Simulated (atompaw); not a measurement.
## Building the PAW (atompaw) potential for Ba (LDA (PW92), scalar-relativistic).

Input for atompaw 4.2.0.5:

```
Ba 56
LDA-PW scalarrelativistic loggrid 2001 logderivrange -4 5 226
6 6 5 0 0 0
6 1 0
5 2 0
0 0 0
c
c
c
c
v
v
c
c
c
v
v
c
c
v
2
3.00 2.80 2.60 2.05
n
n
y
2.3
n
custom rrkj gramschmidtortho sinc
bessel
2.85
3.00
2.25
3.00
3.00
3.00
PWSCFOUT
UPFDX 0.0125d0 UPFXMIN -7.d0 UPFZMESH 56.d0
END
```

Command:

```bash
atompaw < Ba.input > Ba.log
```

Resulting log (summary file):

```
Completed calculations for Ba (AE)

 Exchange-correlation type: LDA, Perdew-Wang correlation

 Radial integration grid is logarithmic
 r0 =   1.1975110E-04 h =   6.7060616E-03   n =      2001 rmax =   8.0000000E+01

 Scalar relativistic calculation

 AEatom converged in  34 iterations
   nz     =  56.00
   delta  =       3.931087266326E-16

 All Electron Orbital energies:
  n  l      occupancy      energy
  1  0      2.0000000E+00 -2.7356827E+03
  2  0      2.0000000E+00 -4.3247924E+02
  3  0      2.0000000E+00 -9.1254382E+01
  4  0      2.0000000E+00 -1.7879051E+01
  5  0      2.0000000E+00 -2.4846153E+00
  6  0      2.0000000E+00 -2.4603602E-01
  2  1      6.0000000E+00 -3.8801090E+02
  3  1      6.0000000E+00 -7.6997000E+01
  4  1      6.0000000E+00 -1.3275199E+01
  5  1      6.0000000E+00 -1.3821505E+00
  6  1      0.0000000E+00 -9.4052682E-02
  3  2      1.0000000E+01 -5.6233180E+01
  4  2      1.0000000E+01 -6.5894251E+00
  5  2      0.0000000E+00 -1.5681110E-01

 Total energy
   Total                    :   -16258.62224886206241

 ---
 Completed calculations for Ba (SC)

 Exchange-correlation type: LDA, Perdew-Wang correlation

 Radial integration grid is logarithmic
 r0 =   1.1975110E-04 h =   6.7060616E-03   n =      2001 rmax =   8.0000000E+01

 Scalar relativistic calculation

 SCatom converged in   4 iterations
   nz     =  56.00
   delta  =       1.643061442468E-14

 Valence Electron Orbital energies:
  n  l      occupancy      energy
   5  0      2.0000000E+00 -2.4846153E+00
   6  0      2.0000000E+00 -2.4603601E-01
   5  1      6.0000000E+00 -1.3821505E+00
   6  1      0.0000000E+00 -9.4052681E-02
   5  2      0.0000000E+00 -1.5681110E-01

 Total energy
   Total                    :   -16258.62224888941819
   Valence                  :     -423.41900717886858

 PAW parameters:
       lmax =            2
         rc =    3.0123612551233894
        irc =         1512
   rc_shape =    2.8169672634317733
    rc_vloc =    2.6166396948523389
    rc_core =    2.0553789199443866
   Vloc: truncated form - Vps(r)=A.sin(qr)/r for r<rc
   Projector type: RRKJ pseudization + Gram-Schmidt ortho.
   Sinc^2 compensation charge shape zeroed at   2.8170E+00

 Number of basis functions     6
 No.   n  nodes  l      Energy         Cp coeff         Occ
  1    5    4    0   -0.2484615E+01  0.1000000E+01  0.2000000E+01
  2    6    5    0   -0.2460360E+00 -0.8116861E+00  0.2000000E+01
  3    5    3    1   -0.1382151E+01  0.1000000E+01  0.6000000E+01
  4    6    4    1   -0.9405268E-01  0.4622827E+00  0.0000000E+00
  5    5    2    2   -0.1568111E+00  0.1000000E+01  0.0000000E+00
  6  999    3    2    0.2300000E+01  0.1182211E+01  0.0000000E+00

 Eigenvalues of overlap operator (in the basis of projectors):
    1        1.08716129E-01
    2        1.56958698E-01
    3        6.08444418E-01
    4        2.79733665E+00
    5        5.38357103E+00
    6        1.32775118E+01

 Orbital leakage outside PAW augmentation regions
   orb  is_core?  %out_of_sphere
   1 0    T           0.00
   2 0    T          -0.00
   3 0    T           0.00
   4 0    T           0.00
   5 0    F           1.83
   6 0    F          88.19
   2 1    T           0.00
   3 1    T           0.00
   4 1    T           0.00
   5 1    F           6.94
   6 1    F          96.06
   3 2    T           0.00
   4 2    T           0.00
   5 2    F          55.16

 Summary of PAW energies
   Total valence energy     :   -423.41961320038570
   Smooth energy            :     20.53803163425335
   One center               :   -443.95764483463904
   Smooth kinetic           :     18.27940652688196
   Vloc energy              :     10.31364236630165
   Smooth exch-corr         :    -11.79777722838207
   One-center xc            :   -370.55029270555980
```

The run took about 7.1 s on one core of a shared host (Intel(R) Xeon(R) Platinum 8375C CPU @ 2.90GHz, 96 threads, 744 GiB, load 45).
